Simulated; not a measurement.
Species: C$_{2}$H$_{6}$, charge 1, multiplicity 2. It need not be the lowest isomer of its formula. 
Structure (B3LYP-D3(BJ)/def2-TZVP minimum search):
```
C
H 1 1.0852
H 1 1.0852 2 118.33
H 1 1.0852 2 118.33 3 -154.61
C 1 1.9838 2 97.47 4 -102.70
H 5 1.0852 1 97.47 2 180.00
H 5 1.0852 6 118.33 1 102.70
H 5 1.0852 6 118.33 7 154.61
```
Charge +1, spin multiplicity 2.

Computed values are from the program. Cores are frozen in the correlated levels unless marked. Open shells are spin-unrestricted. Spin-orbit coupling is left out. Non-relativistic. CBS(X,Y): correlation extrapolated as X^-3; Hartree-Fock from the larger set. The bracket is a focal-point correction in the basis named.

```json
{
  "vertical ionisation energy (to the singlet)": "18.99 eV at RI-MP2/CBS(def2-TZVPPD,def2-QZVPPD)+[CCSD(T)-MP2]/def2-TZVPPD",
  "vertical electron affinity (to the singlet; negative means unbound)": "10.09 eV at RI-MP2/CBS(def2-TZVPPD,def2-QZVPPD)+[CCSD(T)-MP2]/def2-TZVPPD",
  "total_energy": "-79.2867 Eh at RI-MP2/CBS(def2-TZVPPD,def2-QZVPPD)+[CCSD(T)-MP2]/def2-TZVPPD",
  "T1 diagnostic": "0.009 at CCSD/def2-TZVPPD"
}
```
